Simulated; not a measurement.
Trial structure: Diboron tetrafluoride (intended: SMILES FB(F)B(F)F), torsions set: F1-B2-B4-F5 = 120 deg.

```xyz
6

F     -1.5567    -1.0400     0.4820
B     -0.8570    -0.0577    -0.0422
F     -1.6134     0.8355    -0.6423
B      0.8566     0.0543     0.0431
F      1.6410     0.0866    -1.0133
F      1.5294     0.1213     1.1728
```
Charge 0, spin multiplicity 1.

Problem. Does this structure survive relaxation with B3LYP (VWN5)/def2-TZVP, restricted, and what comes out?

Solution. After 27 energy evaluations the energy has fallen by 6.01 kJ/mol and the intended bonds are there. The end point (D2d): very flat minimum (lowest mode 13 cm⁻¹; its symmetry is not resolved). The set torsions now read 91°.

Final geometry:
Bond lengths (Å): F1–B2 1.323, B2–F3 1.323, B2–B4 1.720, B4–F5 1.323, B4–F6 1.323; angles (°): F1–B2–F3 116.9, F1–B2–B4 121.6, F3–B2–B4 121.6, B2–B4–F5 121.6, B2–B4–F6 121.6, F5–B4–F6 116.9.

Bonds are judged by distance (1.2 times the sum of covalent radii, 1.32 for bridging hydrogen, 1.5 where pieces are held stiffly; atoms across a flat four-ring of two O, N, S or halogen bridges, and doubly bridged s-block atoms, are not joined).
